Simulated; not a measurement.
Species: a nucleus of charge 97.75 with 96 electrons. Configuration: [Rn] 5f9 7s1. Method: Dirac Kohn-Sham, LDA (Slater exchange, Perdew-Wang correlation), spin-unpolarised, spherical densities, finite nucleus; open shells fill j = l - 1/2 first; Fermi nuclear charge, rms radius 5.82 fm (estimated from 0.836 A^(1/3) + 0.57 fm); computed with a radial shooting solver on a logarithmic mesh with Libxc functionals.

Normalised radial functions P(r) = r R(r) (large component), r in bohr:

r,6s1/2,5f5/2
0.001317,0.0966,0.0000
0.001545,0.1049,0.0000
0.001799,0.1129,0.0000
0.002111,0.1211,0.0000
0.002477,0.1288,0.0000
0.002884,0.1353,0.0000
0.003384,0.1407,0.0000
0.00394,0.1439,0.0000
0.004623,0.1445,0.0000
0.005425,0.1413,0.0000
0.006316,0.1339,0.0000
0.007412,0.1205,0.0001
0.008698,0.1003,0.0001
0.01013,0.0741,0.0002
0.01188,0.0389,0.0004
0.01394,-0.0037,0.0007
0.01623,-0.0496,0.0012
0.01905,-0.1006,0.0021
0.02236,-0.1495,0.0036
0.02603,-0.1877,0.0059
0.03054,-0.2111,0.0099
0.03584,-0.2084,0.0163
0.04172,-0.1748,0.0258
0.04896,-0.1036,0.0410
0.05746,-0.0002,0.0636
0.06689,0.1139,0.0944
0.0785,0.2249,0.1388
0.09138,0.2906,0.1938
0.1072,0.2854,0.2648
0.1258,0.1857,0.3454
0.1465,0.0140,0.4225
0.1719,-0.1999,0.4901
0.2018,-0.3684,0.5245
0.2349,-0.4094,0.5069
0.2756,-0.2820,0.4189
0.3235,-0.0034,0.2530
0.3766,0.3092,0.0307
0.4419,0.5489,-0.2467
0.5186,0.5725,-0.5297
0.6037,0.3546,-0.7622
0.7084,-0.0641,-0.9319
0.8314,-0.5326,-1.0054
0.9678,-0.8820,-0.9885
1.136,-1.0554,-0.8986
1.333,-1.0190,-0.7630
1.552,-0.8441,-0.6173
1.821,-0.5981,-0.4670
2.12,-0.3764,-0.3398
2.488,-0.1991,-0.2293
2.919,-0.0893,-0.1448
3.398,-0.0351,-0.0870
3.988,-0.0107,-0.0465
4.68,-0.0026,-0.0222
5.448,-0.0005,-0.0096
6.394,-0.0001,-0.0034
7.503,0.0000,-0.0010
8.735,0.0000,-0.0002
10.25,0.0000,0.0000

6s1/2: eigenvalue -71.659 eV, 5 radial nodes at r = 0.0138, 0.0575, 0.148, 0.324, 0.693 bohr, <r> = 1.30 bohr, 90 % of the charge inside 1.85 bohr. 5f5/2: eigenvalue -21.132 eV, 1 radial node at r = 0.384 bohr, <r> = 1.14 bohr, 90 % of the charge inside 1.83 bohr.

The calculation behind this took 0.23 s (wall time) on one thread (processor not recorded).
